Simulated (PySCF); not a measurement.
**Molecular orbitals of HgAt**

HSE06 at R = 2.960 Å; basis Hg def2-SVP with ECP60, At def2-SVP with ECP60; scalar-relativistic core potentials; PySCF 2.14. State: ²Σ⁺ (doublet), unpaired electrons σ ↑. Only the outer orbitals are listed, counted within each symmetry, core potentials removing the inner ones.

```json
{"spin": "α", "orbital": "8σ", "occ.": "1", "ε (eV)": "-9.24", "on Hg (%)": "61", "main shells (%)": "58 Hg s, 38 At p"}
{"spin": "α", "orbital": "5π", "occ.": "1", "ε (eV)": "-6.74", "on Hg (%)": "2", "main shells (%)": "98 At p"}
{"spin": "α", "orbital": "5π", "occ.": "1", "ε (eV)": "-6.74", "on Hg (%)": "2", "main shells (%)": "98 At p"}
{"spin": "α", "orbital": "9σ", "occ.": "1", "ε (eV)": "-6.40", "on Hg (%)": "49", "main shells (%)": "51 At p, 39 Hg s, 9 Hg p"}
{"spin": "α", "orbital": "6π", "occ.": "0", "ε (eV)": "-1.00", "on Hg (%)": "97", "main shells (%)": "97 Hg p"}
{"spin": "α", "orbital": "6π", "occ.": "0", "ε (eV)": "-1.00", "on Hg (%)": "97", "main shells (%)": "97 Hg p"}
{"spin": "α", "orbital": "10σ", "occ.": "0", "ε (eV)": "0.00", "on Hg (%)": "96", "main shells (%)": "94 Hg p"}
{"spin": "β", "orbital": "8σ", "occ.": "1", "ε (eV)": "-8.58", "on Hg (%)": "70", "main shells (%)": "67 Hg s, 29 At p"}
{"spin": "β", "orbital": "5π", "occ.": "1", "ε (eV)": "-6.52", "on Hg (%)": "2", "main shells (%)": "98 At p"}
{"spin": "β", "orbital": "5π", "occ.": "1", "ε (eV)": "-6.52", "on Hg (%)": "2", "main shells (%)": "98 At p"}
{"spin": "β", "orbital": "9σ", "occ.": "0", "ε (eV)": "-4.83", "on Hg (%)": "42", "main shells (%)": "57 At p, 31 Hg s, 10 Hg p"}
{"spin": "β", "orbital": "6π", "occ.": "0", "ε (eV)": "-0.73", "on Hg (%)": "97", "main shells (%)": "97 Hg p"}
{"spin": "β", "orbital": "6π", "occ.": "0", "ε (eV)": "-0.73", "on Hg (%)": "97", "main shells (%)": "97 Hg p"}
```

Problem. Which are the highest filled and the lowest empty level, where do they sit, and how wide is the gap?

Solution. Highest filled α 9σ at -6.40 eV (in %: 51 At p, 39 Hg s, 9 Hg p); lowest empty β 9σ at -4.83 eV (in %: 57 At p, 31 Hg s, 10 Hg p); the gap at HSE06 is 1.57 eV.

* bond order (Mayer): 0.75
* ⟨S²⟩: 0.755
* charge on Hg (Mulliken, basis-dependent): 0.16
* charge on Hg (Löwdin, basis-dependent): 0.05
* dipole moment (positive dipole means Hg(−)At(+)): -2.06 D

Spin–orbit coupling is left out, which matters for elements this heavy, above all for dissociation energies. The state is the lowest determinant that a PBE0 search found; another state may lie lower at other levels.
